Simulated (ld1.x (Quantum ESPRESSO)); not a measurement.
**Plane-wave convergence, TM potential for californium (Cf)**

Cf, norm-conserving Troullier–Martins (Kleinman–Bylander form), made with ld1.x (Quantum ESPRESSO) 7.5 (LDA (PZ), scalar-relativistic). Core [Rn] 5f9, reference 6d2 7s1 7p0. Waves: 7p (bound, empty): rc 4.10 bohr; 6d (bound): rc 3.85 bohr; 7s (bound): rc 3.15 bohr. Local part: the s channel. Core correction: none.

The pseudo-atom Hamiltonian at the reference potential is diagonalised in spherical Bessel functions j_l(qr) that vanish at 20 bohr, with q² up to the cutoff. All-electron valence levels (Ry): 7p -0.0856, 6d -0.1243, 7s -0.3449.

Problem. How do the lowest levels (Ry) of each channel move with the cutoff, and are there ghosts?

Solution.

```json
{"cutoff (Ry)": "8", "p #1": "-0.0855", "p #2": "0.0456", "d #1": "-0.1136", "d #2": "0.0494", "s #1": "-0.3430", "s #2": "-0.0088", "f #1": "0.0921", "f #2": "0.2045", "Σ f·Δε (mRy)": "23.3"}
{"cutoff (Ry)": "10", "p #1": "-0.0855", "p #2": "0.0456", "d #1": "-0.1221", "d #2": "0.0487", "s #1": "-0.3442", "s #2": "-0.0090", "f #1": "0.0921", "f #2": "0.2045", "Σ f·Δε (mRy)": "5.0"}
{"cutoff (Ry)": "12", "p #1": "-0.0855", "p #2": "0.0456", "d #1": "-0.1241", "d #2": "0.0486", "s #1": "-0.3447", "s #2": "-0.0091", "f #1": "0.0921", "f #2": "0.2045", "Σ f·Δε (mRy)": "0.7"}
{"cutoff (Ry)": "15", "p #1": "-0.0855", "p #2": "0.0456", "d #1": "-0.1243", "d #2": "0.0486", "s #1": "-0.3448", "s #2": "-0.0091", "f #1": "0.0921", "f #2": "0.2045", "Σ f·Δε (mRy)": "0.2"}
{"cutoff (Ry)": "18", "p #1": "-0.0855", "p #2": "0.0456", "d #1": "-0.1243", "d #2": "0.0486", "s #1": "-0.3448", "s #2": "-0.0091", "f #1": "0.0921", "f #2": "0.2045", "Σ f·Δε (mRy)": "0.1"}
{"cutoff (Ry)": "400", "p #1": "-0.0855", "p #2": "0.0456", "d #1": "-0.1243", "d #2": "0.0486", "s #1": "-0.3449", "s #2": "-0.0091", "f #1": "0.0921", "f #2": "0.2045", "Σ f·Δε (mRy)": "0.0"}
```

Result: no extra level below or beside the all-electron valence levels (p, d, s, f tested); 10 mRy is reached at 10 Ry and 1 mRy at 12 Ry.

Timing: the run behind this needed 8.6 s on one thread (processor not recorded).
